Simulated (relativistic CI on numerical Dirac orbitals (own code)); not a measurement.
Electric-dipole lines of Fr XVIII

Calculated at this level of theory: Dirac-Coulomb-Breit CI, KLI orbitals optimised for each configuration, QED by a radiative potential, unscaled Slater integrals (own radial code, finite nucleus).

CI space (outside the closed core [Kr] 4d10 4f14): 5s2.5p6.5d2, 5s2.5p6.5d.5f, 5s2.5p5.5d3, 5s2.5p6.5d.6s, 5s2.5p6.5f2, 5s2.5p6.5d.5g, 5s.5p6.5d3, 5s2.5p6.5d.6p, 5s2.5p6.6s2, 5s2.5p5.5d2.5f, 5s2.5p6.5f.6s, 5s2.5p6.6s.6p, 5s2.5p6.5d.6d, 5s2.5p6.5f.6p, 5s2.5p6.5g2, 5s2.5p5.5d2.5g, 5s2.5p6.6p2, 5s.5p6.5d2.5f, 5s2.5p5.5d2.6s, 5s2.5p6.5d.7s, 5s2.5p6.5g.6s, 5s2.5p6.5d.6f, 5s2.5p6.5d.7p, 5s2.5p6.5f.5g, 5s2.5p5.5d2.6p, 5s.5p6.5d2.5g, 5s2.5p6.5g.6p, 5p6.5d4, 5p5.5d5. Double excitations out of closed p, d and f shells are left out; levels of such configurations are missing from the list, as are those of other unlisted configurations, and high levels can miss mixing partners. These lack a partner that the ground configuration has and come out too high: 5s2.5p5.5d2.5f, 5s2.5p5.5d2.5g, 5s.5p6.5d2.5f, 5s2.5p5.5d2.6s, 5s2.5p5.5d2.6p.

```tsv
λ vac (nm)	Lower	Upper	A (s⁻¹)	log gf	S velocity/length
8.6786	5s2.5p6.5d2 3F_2 [1]	5s2.5p5.5d3 3D°_1 [135]	1.31e+12	0.65	0.76
8.8051	5s2.5p6.5d2 3P_2 [4]	5s2.5p5.5d3 3S°_1 [145]	1.33e+12	0.67	0.73
8.8742	5s2.5p6.5d2 3P_2 [4]	5s2.5p5.5d3 3F°_3 [142]	6.88e+11	0.75	0.69
8.8920	5s2.5p6.5d2 1G_4 [5]	5s2.5p5.5d3 3F°_4 [143]	1.59e+12	1.23	0.72
8.8969	5s2.5p6.5d2 3P_1 [6]	5s2.5p5.5d3 3D°_2 [144]	1.02e+12	0.78	0.72
8.9024	5s2.5p6.5d2 1G_4 [5]	5s2.5p5.5d3 3F°_3 [142]	8.09e+11	0.83	0.79
8.9538	5s2.5p6.5d2 3F_4 [7]	5s2.5p5.5d3 1F°_3 [151]	7.52e+11	0.80	0.84
8.9613	5s2.5p6.5d2 3P_2 [8]	5s2.5p5.5d3 1D°_2 [154]	1.15e+12	0.84	0.79
8.9981	5s2.5p6.5d2 3P_2 [8]	5s2.5p5.5d3 3D°_3 [153]	1.18e+12	1.00	0.76
9.0177	5s2.5p6.5d2 3F_4 [7]	5s2.5p5.5d3 1G°_4 [150]	1.62e+12	1.25	0.71
9.0287	5s2.5p6.5d2 3P_2 [8]	5s2.5p5.5d3 1P°_1 [152]	1.56e+12	0.76	0.73
9.0403	5s2.5p6.5d2 3F_4 [7]	5s2.5p5.5d3 3G°_5 [149]	1.44e+12	1.29	0.76
9.0469	5s2.5p6.5d2 3F_3 [3]	5s2.5p5.5d3 3D°_2 [136]	7.72e+11	0.68	0.81
9.2801	5s2.5p6.5d2 3F_2 [1]	5s2.5p5.5d3 3F°_2 [114]	1.24e+12	0.90	0.75
9.5913	5s2.5p6.5d2 3F_3 [3]	5s2.5p5.5d3 3G°_4 [119]	5.55e+11	0.84	0.77
9.6252	5s2.5p6.5d2 3F_3 [3]	5s2.5p5.5d3 5G°_3 [118]	5.39e+11	0.72	0.74
9.6642	5s2.5p6.5d2 1G_4 [5]	5s2.5p5.5d3 3G°_5 [124]	8.07e+11	1.09	0.79
9.7789	5s2.5p6.5d2 3P_2 [4]	5s2.5p5.5d3 5G°_3 [118]	4.18e+11	0.62	0.75
10.334	5s2.5p6.5d2 3F_2 [1]	5s2.5p6.5d.5f 3G°_3 [98]	1.18e+12	1.12	0.82
10.375	5s2.5p6.5d2 3F_2 [1]	5s2.5p6.5d.6p 3F°_3 [95]	4.07e+11	0.66	0.79
10.629	5s2.5p6.5d2 3P_0 [2]	5s2.5p6.5d.5f 3D°_1 [100]	9.70e+11	0.69	0.84
10.741	5s2.5p6.5d2 3F_3 [3]	5s2.5p6.5d.5f 3G°_4 [103]	5.95e+11	0.97	0.84
10.792	5s2.5p6.5d2 1G_4 [5]	5s2.5p6.5d.5f 1H°_5 [108]	3.64e+11	0.84	0.92
10.952	5s2.5p6.5d2 3P_2 [4]	5s2.5p6.5d.5f 1F°_3 [102]	4.25e+11	0.73	0.85
10.995	5s2.5p5.5d3 5F°_3 [13]	5s2.5p5.5d2.5f 3F_4 [361]	5.16e+11	0.93	0.87
11.065	5s2.5p6.5d2 1G_4 [5]	5s2.5p6.5d.5f 3G°_5 [99]	3.55e+11	0.86	0.86
11.327	5s2.5p6.5d2 3F_4 [7]	5s2.5p6.5d.5f 1H°_5 [108]	2.51e+11	0.72	0.98
11.613	5s2.5p6.5d2 3P_2 [8]	5s2.5p6.5d.5f 1F°_3 [106]	4.59e+11	0.81	0.87
11.628	5s2.5p6.5d2 3F_4 [7]	5s2.5p6.5d.5f 3G°_5 [99]	2.40e+11	0.73	0.95
11.737	5s2.5p6.5d2 3F_4 [7]	5s2.5p6.5d.5f 3F°_4 [96]	4.19e+11	0.89	0.76
```

Terms are leading LS components. Brackets give the number of a level in order of energy, since labels repeat. The list gives strong lines, with weight on those to low levels, among the lowest 400 of 2289 levels, so that lines to higher ones, which can be the strongest, are missing. Levels whose partners in the same complex of configurations lie outside the list can be far off, and so can their lines. Rates are taken at the computed energies, electric ones in the length gauge. A velocity-to-length ratio far from 1 marks an uncertain rate.

At this charge energies of transitions that change n are usually good to better than 1 %, and those within a shell (Δn = 0) to a few per cent. Terms inside the open d or f shell come out 10 to 20 % too wide with unscaled integrals.

LS names give the leading component of a level, which can be under half, so a name can repeat, a term be missing and a line seem to break the LS rules.

Cost: the calculation behind this took 6.8 s (wall time) on one thread of Arm Neoverse N1. The host was shared, so the time is rough.
